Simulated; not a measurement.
Ionisation ladder of gallium, from Ga I to Ga III. Each ion is in the ground configuration listed by NIST, and IE = E(next ion) - E(this ion). Method: scalar-relativistic Kohn-Sham, r2SCAN, spin-polarised, spherical densities, finite nucleus; open shells are filled with parallel spins first; meta-GGA in the generalised Kohn-Sham scheme; Fermi nuclear charge, rms radius 3.9973 fm; computed with a radial shooting solver on a logarithmic mesh with Libxc functionals.

species	configuration	E (hartree)	IE, Delta-SCF (eV)	IE, NIST (eV)	kind	error (eV)
Ga I	[Ar] 3d10 4s2 4p1	-1944.25074	5.850	5.999	exp.	-0.149
Ga II	[Ar] 3d10 4s2	-1944.03575	20.525	20.515	exp.	+0.010
Ga III	[Ar] 3d10 4s1	-1943.28145	31.324	30.726	exp.	+0.599

Reference values: NIST Atomic Spectra Database (measured). The ionisation energy per charge of the ion left behind rises most, in proportion, at Ga II ([Ar] 3d10 4s2), from 5.850 to 10.263 eV. Against the entries that are not theoretical the mean signed error is -0.2 % and the largest -2.5 %. Open shells are spherical and high-spin; term and fine-structure splittings are not resolved.

Timing: 4 timed runs behind this took 0.13 to 2.8 s of wall time each, on one thread (processor not recorded).
